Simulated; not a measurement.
Family: H-ended zinc-blende BP [110] rods of face-fused cages. Isolated molecules, 0 K electronic values unless said otherwise. Each species was relaxed from one start; no search for lower structures was made at this level. All members: neutral, multiplicity 1. Level: PBE-D3(BJ)/def2-SVP.  The ionisation energy is E(N − 1 electrons) − E(N electrons) at the parent's geometry.

| species | n (atoms other than H) | 1/n | vertical ionisation energy (Delta-SCF) (eV) |
|---|---|---|---|
| B23P23H52 rod of 10 cages | 46 | 0.0217 | 5.44 |
| B19P19H44 rod of 8 cages | 38 | 0.0263 | 5.77 |
| B15P15H36 rod of 6 cages | 30 | 0.0333 | withheld |
| B11P11H28 rod of 4 cages | 22 | 0.0455 | 6.87 |
| B7P7H20 rod of 2 cages | 14 | 0.0714 | 7.89 |

Fit vertical ionisation energy (Delta-SCF) = a + b·x to the 4 complete rows by least squares, with x = 1/n. Give a, b and the rms residual, and predict the withheld value.

Means of the 4 rows: x̄ = 0.041225, ȳ = 6.4925 eV. Σ(x − x̄)² = 0.0015328 and Σ(x − x̄)(y − ȳ) = 0.075117, so b = 49.006 and a = ȳ − b·x̄ = 4.472 eV. The rms residual is 0.105 eV. At x = 0.0333 the line gives 6.10 eV. The run for B15P15H36 rod of 6 cages gave 6.23 eV, so the line is off by 0.13 eV, within twice the rms residual.

Codes: unnamed code.
